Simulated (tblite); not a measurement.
Compound: C7H9NO.
Atom-mapped SMILES: `[CH:1]#[C:2][C:3](=[O:4])[NH:5][CH2:6][CH2:7][CH:8]=[CH2:9]` (hydrogens: H10 on C1; H11 on N5; H12, H13 on C6; H14, H15 on C7; H16 on C8; H17, H18 on C9)

Computed with GFN2-xTB (tblite), gas phase: nudged elastic band of 9 images (0 to 8), spring 0.2 eV/Å², climbing image at the end, force threshold 0.05 eV/Å. No saddle search or frequency run followed, so the top image need not be a first-order saddle, and its height can exceed the method's true barrier by a kcal/mol or more.

The band describes a rotation about C6–C7 (sp3 carbon bound to nitrogen, allylic carbon), followed by the dihedral N5–C6–C7–C8, from the optimised start (66°) to a second optimised geometry at 179°.

Problem. How does the energy change from image to image?

Solution. 
```
image  dihedral (°)  E (eV)  C6–C7 (Å)  N5···C8 (Å)  largest true force (eV/Å)
    0            66   0.000      1.535         3.01                       0.01
    1            79   0.019      1.538         3.15                       0.04
    2            93   0.054      1.541         3.30                       0.05
    3           107   0.085      1.544         3.43                       0.05
    4           122   0.095      1.545         3.56                       0.05
    5           137   0.076      1.543         3.65                       0.05
    6           151   0.042      1.539         3.72                       0.05
    7           165   0.011      1.536         3.76                       0.04
    8           179  -0.002      1.535         3.78                       0.01
```

Barriers of this band. The top is image 4 at 122°: 0.09 eV in either direction, as the ends lie within 0.002 eV of each other. The central bond is 0.010 Å longer at the top than at the start.

Problem. What rate follows at 200 K for crossing this barrier forward?

Solution. Taking the electronic barrier for the free energy of activation (no zero-point or entropy terms, transmission 1), rate = (kT/h)·exp(−ΔE/kT) ≈ 2 × 10^10 s⁻¹, whose inverse is 6 × 10^-11 s. An error of 1 kcal/mol in the barrier changes this by a factor of 12, and the method and the loose band can each miss by that much or more.

Problem. How long is the path, and how are the images spaced?

Solution. Cartesian distances between aligned neighbours (all atoms, Å): 0.92, 0.91, 0.91, 0.90, 0.90, 0.89, 0.88, 0.88; the sum is 7.19 Å, and the top lies 51 % of the way along.

What follows is the cost of the whole band run. Time: 13 s of wall time; peak memory 0.19 GiB. Hardware: one thread, Intel Xeon at 2.50 GHz (x86_64), shared host.
